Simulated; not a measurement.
A made-up structure of C$_{2}$H$_{4}$OSi, singlet:

```
8
angstrom
O -0.8465 0.6641 1.1812
C -0.5697 0.2350 0.0892
C 0.5138 -0.1577 0.1026
Si 0.6777 -0.7072 -1.5311
H -1.6623 0.8957 0.9570
H -1.2853 0.2180 -0.8410
H 1.1901 -0.1182 1.0599
H 1.9821 -1.0298 -1.0177
```

It is relaxed with PBE-D4/def2-SVP and then PBE0-D4/def2-TZVP. Atoms count as bonded within 1.22 times the sum of their covalent radii (H–H: 0.88 Å). The end point is not checked to be a true minimum.

Question: Does its bonding change? (Judge from chemistry; the calculation decides.)

Answer: Computed: Yes. Formed: none; broken: C2–Si4.

Where it ends: The first stage lowers the energy by 5.44 eV in 8 steps. It ends as C₂H₄OSi ([OH][CH][CH][SiH]):
O1  (-1.141, 0.809, 1.305)
C2  (-0.668, 0.294, 0.166)
C3  (0.577, -0.201, 0.035)
Si4  (0.997, -0.856, -1.636)
H5  (-2.049, 1.106, 1.187)
H6  (-1.360, 0.294, -0.678)
H7  (1.220, -0.173, 0.911)
H8  (2.425, -1.274, -1.290)
(Å)

Labels in which every atom is bracketed show which atoms are joined, not bond orders.

For scale, one of the runs: PBE0-D4/def2-TZVP relaxation, 154 basis functions, launched by `dft run in.yaml --threads 2 --pin off --events-out ev --progress --plain --max-ram 4352MiB`. Hardware: 2 CPU threads of an Arm Neoverse V1, shared host. Wall time about 24 s.
